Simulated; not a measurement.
Question: The mean radii <r> (bohr) of the occupied orbitals of an atom or ion are listed with their occupations. Method: scalar-relativistic Kohn-Sham, PBE, spin-unpolarised, spherical densities, finite nucleus; Fermi nuclear charge, rms radius of each element as measured or else 0.836 A^(1/3) + 0.57 fm; computed with a radial shooting solver on a logarithmic mesh with Libxc functionals.

orbital  occ.      <r>
1s          2  0.01161
2s          2  0.04870
2p          6  0.04692
3s          2   0.1261
3p          6   0.1329
3d         10   0.1216
4s          2   0.2703
4p          6   0.2959
4d         10   0.3056
4f         14   0.2945
5s          2   0.5453
5p          6   0.6203
5d         10   0.7129
6s          2    1.179
6p          6    1.465
5f         12   0.9745
6f          1    4.374

Name the element and its charge.

Answer: Z = 102, nobelium, charge +3: No3+ in [Rn] 5f12 6f1. The 1s radius gives Z: for a bare nucleus <r> = (2 gamma + 1)/(2Z) with gamma = sqrt(1 - (Z/c)^2), 0.01145 bohr for Z = 102, and screening makes it slightly larger (0.01161 here). The occupations add up to 99, and the charge is Z minus that.

The calculation behind this took 0.16 s on one thread (processor not recorded).
